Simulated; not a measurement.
`C=C=C(C)OC` + `[SiH3][SiH2][TeH]` → `C[Te][SiH2][SiH3]` + `C=C=COC`  (substitution at a C–C bond)

Program: an electronic-structure code. Geometries: PBE0-D4/def2-TZVP. ΔE: electronic, gas phase. CBS: MP2 limit from def2 TZ/QZ plus the TZ coupled-cluster correction, frozen cores. DFT in def2-TZVPP. Elements past krypton have def2 core potentials. For Te outer-core shells are correlated without core-valence functions, which leaves a few kJ/mol of doubt a bond. One conformer a species, not always the lowest.

| level | ΔE (kcal/mol) |
| --- | --- |
| ωB97M-V | -1.3 |
| PBE0 | -1.3 |

Q: What does CCSD(T)/CBS give? (An estimate is asked.)

A: the program gave: -2.7 kcal/mol. The listed levels differ from it by 1.4, 1.4 kcal/mol.

Largest T1 diagnostic among the species: 0.013.

From PBE to PBE0 (25 % exact exchange), in def2-TZVPP and without D4, ΔE moves by +1.0 kcal/mol. In def2-TZVPP, CCSD(T) changes the Hartree–Fock value by −2.3 kcal/mol (the triples alone add −0.7 kcal/mol) and MP2 changes it by −3.4 kcal/mol.

CCSD(T)/CBS has its own doubt, a few kJ/mol and more with outer-core shells, so smaller differences from it don't rank the levels.

Wall times of runs on species here (9 to 14 atoms): PBE0-D4/def2-TZVPP single point (4 runs), 2.4 to 4.6 s each; CCSD(T)/def2-TZVPP single point (4 runs), 2 to 9.2 min each. They ran on 2 to 4 threads of various AMD EPYC, Arm Neoverse and Intel Xeon processors. The hosts were shared with other jobs. The program was a development build.
